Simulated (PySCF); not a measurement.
How methods differ on the ionisation energy of U⁸¹⁺

U⁸¹⁺ [Ne] 3s1 (2S) → U⁸²⁺ [Ne] (1S), as a difference of total energies. All numbers are calculated (PySCF 2.14, the spin-free X2C one-electron Hamiltonian (Gaussian nucleus), in an uncontracted even-tempered set (16 s from 30 bohr⁻², ratio 2.5; 12 p from 38 bohr⁻², ratio 2.5; 4 d from 140 bohr⁻², ratio 2.7; 4 f from 210 bohr⁻², ratio 2.7)). Correlated levels: outer shells: 1s2 frozen; virtual orbitals above 40 to 60 times the deepest correlated orbital energy dropped. The calculations carry no spin-orbit coupling.

```tsv
method	ionisation energy (eV)
UHF	12179.2
LDA	12183.3
PBE	12192.0
PBE0	12188.9
r2SCAN	12178.0
r2SCANh	12178.2
B3LYP	12189.1
MP2 (outer shells)	12180.0
SCS-MP2 (outer shells)	12179.9
```

Breit and QED terms and the two-electron picture change are absent.

For comparison: 12160 ± 160 eV (theoretical estimate listed by NIST; NIST Atomic Spectra Database, ionization energies).
